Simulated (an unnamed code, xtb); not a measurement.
# Ligand exchange: C3H8BCl + C2H6OSi → C3H9BO + C2H5ClSi

Species: C3H8BCl `CC(C)BCl`, singlet; C2H6OSi `C=C[SiH2]O`, singlet; C3H9BO `CC(C)BO`, singlet; C2H5ClSi `C=C[SiH2]Cl`, singlet. The partners trade Cl for OH: B–Cl and Si–OH bonds give way to B–OH and Si–Cl.

Shapes, held fixed at every level: PBE0-D4/def2-TZVP. Flexible molecules stand in one conformer, not always the lowest. Programs: unnamed code, xtb 6.7.1. The zero-point and thermal change to 298 K, harmonic and unscaled (PBE0-D4/def2-TZVP), is +4.4 kJ/mol.

```
                level                    kind  ΔH(298 K) (kJ/mol)  less CCSD(T)/CBS estimate
             GFN2-xTB          semi-empirical               -23.1                      +20.2
          HF/def2-SVP            Hartree–Fock               -55.9                      -12.6
r2SCAN0-D4/def2-TZVPP           global hybrid               -43.6                       -0.3
   wB97M-V/def2-TZVPP  range-separated hybrid               -45.3                       -2.0
         MP2/def2-SVP     perturbation theory               -54.7                      -11.4
     CCSD(T)/def2-SVP   coupled cluster or CI               -55.6                      -12.3
      CCSD/def2-TZVPP   coupled cluster or CI               -42.6                       +0.7
 CCSD(T)/CBS estimate   coupled cluster or CI               -43.3                        0.0
```

The highest level, CCSD(T)/CBS estimate, gives ΔH(298 K) = -43.3 kJ/mol; the levels span -55.9 to -23.1. The column of differences is taken from that level and isn't an error. No measured value is set beside it here. The CBS estimate extrapolates MP2 from def2-TZVPP and def2-QZVPP and adds CCSD(T) − MP2 in the triple-zeta set, cores frozen.

Run times: PBE0-D4/def2-TZVP vibrational analysis in the unnamed code (4 runs, 9 to 14 atoms), 2.8 to 4 min each on 2 to 4 threads. The times give a sense of scale. Some hosts were shared, and the unnamed code was a development build.
